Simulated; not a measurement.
A set of 12 reactions (redistribution), with CCSD(T)/CBS values in kJ/mol:

```json
{"reaction": "`F[B]([AlH2])[SiH3]` + `F[SiH](F)F` → `F[SiH](F)[AlH2]` + `FB(F)[SiH3]`", "ΔE": "-25.9"}
{"reaction": "`Cl[SiH2][SiH](Cl)Cl` + `N[SiH2]S` → `S[SiH](Cl)Cl` + `N[SiH2][SiH2]Cl`", "ΔE": "4.7"}
{"reaction": "`O[SiH2]C(F)F` + `C[SiH](C)I` → `C[SiH2]C(F)F` + `C[SiH](O)I`", "ΔE": "-3.1"}
{"reaction": "`OB[NH][GaH2]` + `C=[C]([SiH3])[InH2]` → `C=[C]([GaH2])[InH2]` + `OBN[SiH3]`", "ΔE": "-0.2"}
{"reaction": "`[CH3][In]([Cl])[I]` + `FC1C=C1[SiH3]` → `[CH3][In]([F])[I]` + `[SiH3]C1=CC1Cl`", "ΔE": "42.2"}
{"reaction": "`BO[SiH2]C#C` + `F[SiH2][GeH3]` → `BO[SiH2][GeH3]` + `C#C[SiH2]F`", "ΔE": "-4.1"}
{"reaction": "`CO[SiH2]C` + `FB(Cl)OC(F)(F)F` → `C[SiH2]OC(F)(F)F` + `COB(F)Cl`", "ΔE": "-39.6"}
{"reaction": "`CO[SiH2]C` + `F[SiH2]O[SiH2][SiH3]` → `C[SiH2]O[SiH2]F` + `CO[SiH2][SiH3]`", "ΔE": "-5.4"}
{"reaction": "`[CH3][Ge]([F])([SiH3])[Cl]` + `C#C[Se]C` → `C[Se][Ge]([CH3])([F])[Cl]` + `C#C[SiH3]`", "ΔE": "-113.8"}
{"reaction": "`BrB1C[SiH2]1` + `O[SiH](F)[SiH2]I` → `IB1C[SiH2]1` + `O[SiH](F)[SiH2]Br`", "ΔE": "4.7"}
{"reaction": "`CC[SiH]([SiH3])Cl` + `[OH][Ga]([F])[SH]` → `O[SiH]([SiH3])Cl` + `C[CH2][Ga]([F])[SH]`", "ΔE": "-38.7"}
{"reaction": "`O[SiH2]N[SiH2]Cl` + `F[Si](F)(S)Cl` → `O[SiH2]S` + `F[Si](F)(Cl)N[SiH2]Cl`", "ΔE": "-13.7"}
```

Isolated molecules relaxed with PBE0-D4/def2-TZVP; ΔE leaves out vibrations. CCSD(T)/CBS is the MP2 limit (def2-TZVPP, def2-QZVPP) plus CCSD(T) − MP2 in def2-TZVPP, frozen cores. This one scheme is used for every species. Functionals use def2-TZVPP. B3LYP here is the variant with VWN-RPA as its local correlation; programs differ in this. def2 core potentials past Kr. For Br, Ga, Ge, I, In, Se outer-core shells are correlated without core-valence functions, which leaves a few kJ/mol of doubt a bond. Scalar relativity is left out up to krypton. Each species was taken in one conformer, which may not be the lowest. Close contacts that the SMILES don't draw, and that count in the energies: Ga···O 2.21 Å in `OB[NH][GaH2]`.

Q: Give the mean, mean absolute and largest difference (level minus CCSD(T)/CBS, kJ/mol) for: PBE-D4, PBE0-D4, B3LYP-D4, ωB97X-V, ωB97M-V, r2SCAN, PBE0, B3LYP, SCS-MP2/def2-TZVPP, CCSD(T)/def2-TZVPP, HF/def2-QZVPP, SCS-MP2/def2-QZVPP, HF/CBS(def2), MP2/CBS(def2). (Estimate.)

A: Computed: 
| level | mean | mean absolute | largest |
| --- | --- | --- | --- |
| PBE-D4 | 0.7 | 4.2 | 17.8 |
| PBE0-D4 | 1.1 | 3.7 | -11.2 |
| B3LYP-D4 | -0.4 | 2.3 | -8.4 |
| ωB97X-V | 0.8 | 2.8 | -9.0 |
| ωB97M-V | 0.5 | 1.9 | 7.1 |
| r2SCAN | 0.8 | 2.5 | 6.5 |
| PBE0 | 1.1 | 3.8 | 13.7 |
| B3LYP | -0.3 | 3.7 | 9.9 |
| SCS-MP2/def2-TZVPP | 0.5 | 1.5 | 6.9 |
| CCSD(T)/def2-TZVPP | 1.2 | 2.3 | 6.6 |
| HF/def2-QZVPP | 0.7 | 5.5 | 22.7 |
| SCS-MP2/def2-QZVPP | 0.0 | 1.4 | 3.6 |
| HF/CBS(def2) | 0.7 | 5.4 | 22.4 |
| MP2/CBS(def2) | -0.9 | 1.6 | -5.2 |

The largest T1 diagnostic in the set is 0.015, for `F[B]([AlH2])[SiH3]` (customary mark 0.02).

CCSD(T)/CBS is a level of theory with its own doubt, and the functionals carry their triple-zeta basis error, so these figures describe this set and don't rank the functionals.

Wall times of runs on species here (5 to 14 atoms): PBE-D4/def2-TZVPP single point (47 runs), 0.7 to 14 s each on 2 to 4 threads, plus one NVIDIA H100 GPU for 5 of the runs; B3LYP-D4/def2-TZVPP single point (47 runs), 1.1 to 13 s each on 2 to 4 threads, plus one NVIDIA H100 GPU for 5 of the runs; B97M-V/def2-TZVPP single point (37 runs), 1.8 to 29 s each on 2 to 4 threads, plus one NVIDIA H100 GPU for 4 of the runs; CCSD(T)/def2-QZVPP single point (3 runs), 8.5 s to 2.6 min each on one NVIDIA H100 GPU, with 2 to 3 threads; PBE0-D4/def2-TZVP relaxation (47 runs), 4.9 s to 4.6 min each on 2 to 4 threads, plus one NVIDIA H100 GPU for 6 of the runs; PBE0-D4/def2-TZVP vibrational analysis (35 runs), 29 s to 6.4 min each on 2 to 4 threads, plus one NVIDIA H100 GPU for 3 of the runs. They ran on various AMD EPYC, Arm Neoverse and Intel Xeon processors (where recorded). Some hosts and some GPUs were shared, so the times are rough. The program was a development build.
